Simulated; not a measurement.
Series SiClX3: PBE-D4/def2-TZVP single points on relaxed structures, gas phase. Binding counts from free atoms in the multiplicity of their measured ground term, without zero-point energy. The structures are stationary points that may keep the symmetry of their start.

```tsv
species	atoms	state	geometry	HOMO (eV)	LUMO (eV)	gap (eV)	binding per atom (eV)	point group (within 0.1 Å)
SiCl(vinyl)3 (C6H9ClSi)	17	singlet	PBE-D4/def2-SVP	-6.64	-1.82	4.82	4.41	–
SiCl(NHMe)3 (C3H12ClN3Si)	20	singlet	r2SCAN-D4/def2-SVP	-5.44	-0.01	5.43	3.96	–
SiCl(OAc)3 (C6H9ClO6Si)	23	singlet	r2SCAN-D4/def2-SVP	-6.62	-1.55	5.07	4.82	–
```

Question: Estimate the rows for SiClEt3 (C6H15ClSi) (singlet, r2SCAN-D4/def2-SVP geometry).

Answer: 
```
            species  atoms    state            geometry  HOMO (eV)  LUMO (eV)  gap (eV)  binding per atom (eV)  point group (within 0.1 Å)
SiClEt3 (C6H15ClSi)     23  singlet  r2SCAN-D4/def2-SVP      -6.64       0.10      6.74                   4.07                          C3
```

The gap (eV) runs from 4.82 (SiCl(vinyl)3) to 6.74 (SiClEt3).

Run times: 16 of the runs behind this (inputs of 17 to 23 atoms) took 2.6 to 71 s of wall time each (median 11 s), on 4 threads of various Arm Neoverse and Intel Xeon processors. The hosts were shared with other jobs. The program was a development build.
